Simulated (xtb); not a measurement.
C₃F₃, charge +1, singlet, from a rough starting geometry (a state made from the parent by changing its charge); GFN2-xTB (xtb).

Here is a job for xtb.
```
$ xtb mol.xyz --gfn 2 --chrg 1 --opt vtight --json

# file mol.xyz
6

C      2.19287597     0.01735333     0.06261417
C      1.10466827    -0.00688930     0.05281004
C     -0.55210409    -0.01125268     0.02294549
F     -0.88499183    -0.94261432    -0.81222123
F     -0.97373582    -0.20621432     1.19156522
F     -0.90386037     1.09834126    -0.50423140
```

Predict the main parts of the log of this xtb run.


```
   ID    Z sym.   atoms
    1    6 C      1-3
    2    9 F      4-6

           -------------------------------------------------
          |                Calculation Setup                |
           -------------------------------------------------

           -------------------------------------------------
          |                 G F N 2 - x T B                 |
           -------------------------------------------------

          ...................................................
          :                      SETUP                      :
          :.................................................:
          :  # basis functions                  24          :
          :  # atomic orbitals                  24          :
          :  # shells                           12          :
          :  # electrons                        32          :
          :  max. iterations                   250          :
          :  Hamiltonian                  GFN2-xTB          :
          :  restarted?                      false          :
          :  GBSA solvation                  false          :
          :  PC potential                    false          :
          :  electronic temp.          300.0000000     K    :
          :  accuracy                    1.0000000          :
          :  -> integral cutoff          0.2500000E+02      :
          :  -> integral neglect         0.1000000E-07      :
          :  -> SCF convergence          0.1000000E-05 Eh   :
          :  -> wf. convergence          0.1000000E-03 e    :
          :  Broyden damping             0.4000000          :
          :  net charge                          1          :
          :  unpaired electrons                  0          :
          ...................................................

 iter      E             dE          RMSdq      gap      omega  full diag
   1    -20.0261999 -0.200262E+02  0.841E+00    2.45       0.0  T
   2    -20.0445519 -0.183520E-01  0.504E+00    2.10       1.0  T
   3    -19.8840283  0.160524E+00  0.508E+00    2.99       1.0  T
   4    -20.0466205 -0.162592E+00  0.175E+00    2.20       1.0  T
   5    -20.0717437 -0.251232E-01  0.440E-01    2.37       1.0  T
   6    -20.0721015 -0.357768E-03  0.365E-01    2.36       1.0  T
   7    -20.0720597  0.417636E-04  0.317E-01    2.37       1.0  T
   8    -20.0725864 -0.526707E-03  0.162E-02    2.33       2.5  T
   9    -20.0725870 -0.586855E-06  0.991E-03    2.33       4.1  T
[...]
 * total energy  :   -19.7923117 Eh     change       -0.5692442E-09 Eh
 * total energy  :   -19.8122551 Eh     change       -0.1994340E-01 Eh
 * total energy  :   -19.8140351 Eh     change       -0.1780038E-02 Eh
 * total energy  :   -19.8144385 Eh     change       -0.4033517E-03 Eh
 * total energy  :   -19.8145236 Eh     change       -0.8509625E-04 Eh
 * total energy  :   -19.8145597 Eh     change       -0.3613205E-04 Eh
 * total energy  :   -19.8145633 Eh     change       -0.3608443E-05 Eh
 * total energy  :   -19.8145639 Eh     change       -0.5803599E-06 Eh
 * total energy  :   -19.8145644 Eh     change       -0.4743110E-06 Eh
 * total energy  :   -19.8145649 Eh     change       -0.5028459E-06 Eh
 * total energy  :   -19.8145651 Eh     change       -0.1878120E-06 Eh
 * total energy  :   -19.8145651 Eh     change       -0.7709151E-07 Eh
   *** GEOMETRY OPTIMIZATION CONVERGED AFTER 12 ITERATIONS ***
         :: total energy             -19.814565133830 Eh    ::
[...]
             Fermi-level           -0.7776439 Eh          -21.1608 eV

     #   Z          covCN         q      C6AA      α(0)
     1   6 C        0.981     0.325    27.527     8.813
     2   6 C        1.953     0.099    28.626     8.640
     3   6 C        3.317     0.572    16.440     6.461
     4   9 F        0.793     0.001     9.350     3.612
     5   9 F        0.793     0.001     9.350     3.612
     6   9 F        0.793     0.001     9.350     3.612

 Mol. C6AA /au·bohr⁶  :        556.596191
 Mol. C8AA /au·bohr⁸  :      13382.333108
 Mol. α(0) /au        :         34.750065

Wiberg/Mayer (AO) data.
largest (>0.10) Wiberg bond orders for each atom

 ---------------------------------------------------------------------------
     #   Z sym  total        # sym  WBO       # sym  WBO       # sym  WBO
 ---------------------------------------------------------------------------
     1   6 C    3.702 --     2 C    3.217     4 F    0.145     6 F    0.145
                             5 F    0.145
     2   6 C    3.926 --     1 C    3.217     3 C    0.652
     3   6 C    3.894 --     5 F    1.064     4 F    1.064     6 F    1.064
                             2 C    0.652
     4   9 F    1.375 --     3 C    1.064     1 C    0.145
     5   9 F    1.375 --     3 C    1.064     1 C    0.145
     6   9 F    1.375 --     3 C    1.064     1 C    0.145
 ---------------------------------------------------------------------------

Topologies differ in total number of bonds
Writing topology from bond orders to xtbtopo.mol

molecular dipole:
                 x           y           z       tot (Debye)
 q only:        0.943      -0.009       0.038
   full:        1.448      -0.005       0.055       3.683
molecular quadrupole (traceless):
                xx          xy          yy          xz          yz          zz
 q only:        6.734       0.058      -3.373       0.361       0.002      -3.361
  q+dip:       13.845       0.131      -6.935       0.739       0.005      -6.910
   full:       12.238       0.112      -6.130       0.654       0.004      -6.108

optimized geometry written to: xtbopt.xyz

           -------------------------------------------------
          | TOTAL ENERGY              -19.814565133830 Eh   |
          | GRADIENT NORM               0.000086332007 Eh/α |
          | HOMO-LUMO GAP               1.964689049697 eV   |
           -------------------------------------------------

normal termination of xtb
```
